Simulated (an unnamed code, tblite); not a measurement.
Removing and adding an electron: (iPr2Al-mu-Cl)2 (C12H28Al2Cl2). Total charge 0; singlet. Geometry: r2SCAN-D4/def2-SVP. The unnamed code, gas phase; energy differences of separate SCF runs; the oxidised species was run as a doublet alone; the reduced species was run as a doublet alone.

```xyz
44

Al   -1.437   -0.400    0.343
C    -1.697   -0.800    2.251
C    -1.972   -2.295    2.476
C    -2.823    0.065    2.838
C    -2.869   -0.364   -1.009
C    -3.607    0.986   -0.963
C    -2.455   -0.713   -2.443
Cl    0.408   -1.625   -0.416
Al    1.708    0.320   -0.370
C     2.282    0.747   -2.201
C     1.158    0.759   -3.243
C     3.425   -0.191   -2.624
C     2.888    0.264    1.203
C     3.642    1.598    1.331
C     2.197   -0.113    2.518
Cl   -0.188    1.576    0.163
H    -0.758   -0.542    2.777
H    -2.889   -2.626    1.957
H    -1.144   -2.931    2.118
H    -2.117   -2.523    3.549
H    -2.970   -0.135    3.916
H    -2.622    1.145    2.733
H    -3.792   -0.138    2.346
H    -3.581   -1.144   -0.658
H    -3.970    1.241    0.048
H    -2.953    1.812   -1.294
H    -4.488    0.986   -1.632
H    -3.327   -0.721   -3.123
H    -1.970   -1.701   -2.515
H    -1.742    0.027   -2.846
H     2.698    1.775   -2.136
H     0.354    1.467   -2.981
H     1.535    1.045   -4.243
H     0.697   -0.239   -3.347
H     4.276   -0.166   -1.921
H     3.820    0.074   -3.622
H     3.084   -1.241   -2.688
H     3.636   -0.525    0.973
H     4.369    1.575    2.164
H     2.950    2.435    1.540
H     4.204    1.857    0.417
H     1.432    0.634    2.797
H     1.694   -1.092    2.461
H     2.917   -0.161    3.356
```

The xTB rows come from tblite. Single mean-field runs in def2-TZVP are fitted with def2-universal-jkfit. HOMO above LUMO, or a gap near zero within one spin, warns that the state may not be the lowest or that an electron is smeared out.

| level | −HOMO (eV) | vertical IE (eV) | −LUMO (eV) | vertical EA (eV) | HOMO–LUMO gap (eV) | IE − EA (eV) | remarks |
| --- | --- | --- | --- | --- | --- | --- | --- |
| PBE-D4/def2-TZVP | 5.57 | 7.49 | 0.75 | -0.81 | 4.82 | 8.30 | HOMO above zero (-1 doublet), gap within one spin near zero (+1 doublet) |
| PBE0-D4/def2-TZVP | 6.76 | 8.07 | -0.06 | -1.11 | 6.81 | 9.17 | HOMO above zero (-1 doublet) |
| ωB97M-V/def2-TZVP | 8.93 | 8.62 | -1.63 | -1.53 | 10.57 | 10.15 | HOMO above zero (-1 doublet) |

Problem. Estimate the rows for GFN1-xTB, GFN2-xTB.

Solution. 
```csv
level,−HOMO (eV),vertical IE (eV),−LUMO (eV),vertical EA (eV),HOMO–LUMO gap (eV),IE − EA (eV)
GFN1-xTB,10.50,12.36,5.95,4.02,4.55,8.34
GFN2-xTB,9.53,11.38,3.91,1.86,5.62,9.52
```

Relaxing the oxidised species (r2SCAN-D4/def2-SVP) changes its energy by -0.20 eV at PBE-D4/def2-TZVP, so the adiabatic ionisation energy to this nearest minimum is 7.29 eV. At PBE0-D4/def2-TZVP it is 7.79 eV. The gap within one spin of the relaxed charge 1 doublet nearly closes, so an electron or hole may be smeared out by delocalisation error.     A HOMO above zero means that the electron is unbound at that level or that self-interaction error raises the level; the energy of removing that electron tells which. Raw xTB energy differences between charge states are shifted by several eV; the methods need an empirical correction for them. Sets without diffuse functions give affinities that are too small. A negative affinity means that the extra electron isn't bound; its size then hangs on the basis.

Wall-clock times with 44 atoms in the input: PBE0-D4/def2-TZVP single point in the unnamed code (3 runs), 4.7 to 12 s each on one NVIDIA H100 GPU, with 2 threads; PBE-D4/def2-TZVP single point in the unnamed code (4 runs), 4.9 to 9.5 s each on one NVIDIA H100 GPU, with 2 threads; wB97M-V/def2-TZVP single point in the unnamed code (3 runs), 13 to 23 s each on one NVIDIA H100 GPU, with 2 threads. They ran on 2 threads of AMD EPYC 7R13, plus one NVIDIA H100 GPU. The times give a sense of scale, and aren't a controlled comparison. The hosts and some GPUs were shared, and the unnamed code was a development build.
